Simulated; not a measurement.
Cu(NH3)(vinyl) (C2H6CuN), 10 atoms. Hardware: 2 threads of Arm Neoverse V1 on a shared host.

Correlated methods freeze 12 core orbitals.

How many basis functions does each of these runs have, and roughly what does it cost? PBE-D4/def2-SVP, charge 0 singlet, energy, from earlier orbitals; r2SCAN-D4/def2-TZVP, charge 0 singlet, energy, from earlier orbitals; PBE0-D4/def2-SVP, charge 0 singlet, energy, from earlier orbitals; CCSD(T)/def2-TZVP, charge 0 singlet, energy, from earlier orbitals; PBE0-D4/def2-SVP, charge 0 singlet, energy with a search over starts; RPA@PBE/def2-TZVP, charge 0 singlet, energy, from earlier orbitals; B97M-V/def2-TZVP, charge 0 singlet, energy, from earlier orbitals; B2PLYP/def2-TZVP, charge 0 singlet, energy, from earlier orbitals; BLYP-D4/def2-TZVP, charge 0 singlet, energy, from earlier orbitals; PBE0-D4/def2-SVP, charge 0 singlet, relaxation, 6 steps; PBE0-D4/def2-TZVP, charge 0 singlet, energy, from earlier orbitals; PBE-D4/def2-TZVP, charge 0 singlet, energy and forces, from earlier orbitals.

Other jobs shared the machine, so times can vary by a factor of up to 3. A dash marks memory too small to be measured apart from the calling script's.

```tsv
run	functions	fitting or Cholesky vectors	wall time	peak host memory (GiB)
PBE-D4/def2-SVP, charge 0 singlet, energy, from earlier orbitals	103	1220	1.7 s	–
PBE0-D4/def2-SVP, charge 0 singlet, energy, from earlier orbitals	103	1096	2.1 s	–
PBE0-D4/def2-SVP, charge 0 singlet, energy with a search over starts	103	1096	2.4 s	–
BLYP-D4/def2-TZVP, charge 0 singlet, energy, from earlier orbitals	174	1232	2.7 s	–
PBE-D4/def2-TZVP, charge 0 singlet, energy and forces, from earlier orbitals	174	1232	3.3 s	–
PBE0-D4/def2-TZVP, charge 0 singlet, energy, from earlier orbitals	174	1321	3.7 s	–
r2SCAN-D4/def2-TZVP, charge 0 singlet, energy, from earlier orbitals	174	1232	5.5 s	–
RPA@PBE/def2-TZVP, charge 0 singlet, energy, from earlier orbitals	174	1363	6 s	–
B2PLYP/def2-TZVP, charge 0 singlet, energy, from earlier orbitals	174	1363	6.5 s	–
B97M-V/def2-TZVP, charge 0 singlet, energy, from earlier orbitals	174	1232	13 s	–
PBE0-D4/def2-SVP, charge 0 singlet, relaxation, 6 steps	103	1196	20 s	–
CCSD(T)/def2-TZVP, charge 0 singlet, energy, from earlier orbitals	174	1363	69 s	1.7
```
